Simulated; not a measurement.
```yaml
crystal:
  periodic: [false, false, false]
  atoms:
    - {symbol: B, position_ang: [0.099584, 0.024394, -0.077865]}
    - {symbol: C, position_ang: [1.609019, 0.211377, 0.109979]}
    - {symbol: H, position_ang: [2.128240, 1.236445, -0.141338]}
    - {symbol: H, position_ang: [1.976894, -0.481668, -0.590255]}
    - {symbol: H, position_ang: [1.891812, -0.010525, 1.260348]}
    - {symbol: C, position_ang: [-0.673285, 1.524041, 0.097625]}
    - {symbol: H, position_ang: [-0.691331, 1.793364, -0.940589]}
    - {symbol: H, position_ang: [-0.207234, 2.535917, 0.574451]}
    - {symbol: H, position_ang: [-1.690548, 1.488089, 0.329016]}
    - {symbol: Si, position_ang: [-0.892967, -1.574111, -0.170153]}
    - {symbol: H, position_ang: [-1.729904, -1.822359, 1.055906]}
    - {symbol: H, position_ang: [-0.169749, -2.820127, -0.258921]}
    - {symbol: H, position_ang: [-1.892773, -1.620118, -1.216118]}
basis:
  gaussian: {orbitals: 6-31G}
hamiltonian: {xc: {name: wB97}}
scf: {omitted_lower_state_checks: [starts]}
relax: {f_tol: 0.0001, max_steps: 2}
output: {forces: true}
```

```sh
$ dft run in.yaml --threads 4 --pin off --events-out ev --progress --plain --max-ram 3916MiB
```

**Question.** Predict how the program answers.

**Answer.** The SCF steps converged, but the relaxation ran out of steps. The relaxation is allowed too few steps for its threshold.
```
Functional definition: wB97
862 factors; integrals over basis functions are off by at most 1.9e-4 eV
402 factors; integrals over basis functions are off by at most 9.4e-7 eV
mean field evaluation 1: about -10767.7988 eV, gradient 2.9e1 eV
mean field evaluation 2: about -10769.2251 eV, gradient 1.8e1 eV
mean field evaluation 4: about -10770.0296 eV, gradient 2.4e-1 eV
mean field evaluation 8: about -10770.0204 eV, gradient 5.1e-3 eV
mean field -10770.02035478 eV, -395.7909478563 hartree, gradient 4.6e-5 eV, S^2 0.000000; 0 other end points of the search recorded, 0 dependent functions left out
reference -10770.02034571 eV, -395.7909475229 hartree; 20, 20 occupied and 38, 38 virtual orbitals, 862 factors
relax step   1: F+E_penalty+E_count = -10770.02035478 eV  Δ(F+E_penalty+E_count) = +0.000e0 eV  max|allowed force component| = 6.061e0 eV/Å  Δτ_max = 0.0000 Å  (24 SCF iters, accepted)
862 factors; integrals over basis functions are off by at most 1.7e-4 eV
402 factors; integrals over basis functions are off by at most 8.5e-7 eV
mean field evaluation 16: about -10771.5059 eV, gradient 2.2e-1 eV
mean field -10771.49325839 eV, -395.8450760654 hartree, gradient 1.1e-5 eV, S^2 0.000000; 0 other end points of the search recorded, 0 dependent functions left out
reference -10771.49324933 eV, -395.8450757325 hartree; 20, 20 occupied and 38, 38 virtual orbitals, 862 factors
relax step   2: F+E_penalty+E_count = -10771.49325839 eV  Δ(F+E_penalty+E_count) = -1.473e0 eV  max|allowed force component| = 2.007e0 eV/Å  Δτ_max = 0.1955 Å  (29 SCF iters, accepted)
Error: geometry relaxation did not converge after 2 steps: max|allowed force component| = 2.01e0 eV/Å (threshold 1.0e-4). Raise `relax.max_steps` over both its present limit and 2, loosen `relax.f_tol`, or start from a geometry closer to equilibrium. Where this run's directory can be resumed (`checkpoint.write`), a resume goes on for up to `relax.max_steps` more
```

Time and hardware: the run behind this (13 atoms in its input) lasted 3.3 s of wall time on 4 threads of Arm Neoverse V2. The host was shared, so the time is rough. The program was a development build.
